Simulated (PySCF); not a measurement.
C2H3ClF2Si, SMILES F/C=C\[Si@H](F)Cl. Heavy atoms are numbered as in [F:1]/[CH:2]=[CH:3]\[Si@H:4]([F:5])[Cl:6]. Hydrogens are named by the atom that carries them.

Geometry optimised at PBE-D3(BJ)/def2-SVP. The structure was generated by enumeration; whether it is a known compound was not checked. Other conformers were not sampled.

Calculation: PBE/def2-TZVP run with PySCF.

Atomic charges (e), one atom of each kind:

```json
[
 {"atom": "F1", "meta-Löwdin": "-0.23", "IAO": "-0.24"},
 {"atom": "C2 (CH)", "meta-Löwdin": "0.20", "IAO": "0.18"},
 {"atom": "C3 (CH)", "meta-Löwdin": "-0.45", "IAO": "-0.54"},
 {"atom": "Si4 (SiH)", "meta-Löwdin": "1.03", "IAO": "1.18"},
 {"atom": "F5", "meta-Löwdin": "-0.47", "IAO": "-0.51"},
 {"atom": "Cl6", "meta-Löwdin": "-0.28", "IAO": "-0.30"},
 {"atom": "H on C2", "meta-Löwdin": "0.13", "IAO": "0.16"},
 {"atom": "H on C3", "meta-Löwdin": "0.16", "IAO": "0.19"},
 {"atom": "H on Si4", "meta-Löwdin": "-0.09", "IAO": "-0.12"}
]
```

### Question
Give the Mayer and Wiberg (Löwdin basis) orders of the bonds. (Estimate from the structure and the level; the computed values follow.)

### Answer

```
bond     Mayer  Wiberg
-------  -----  ------
F1–C2     1.11    1.78
C2–C3     1.83    2.11
C3–Si4    0.99    1.13
Si4–F5    1.15    1.71
Si4–Cl6   1.17    1.82
```
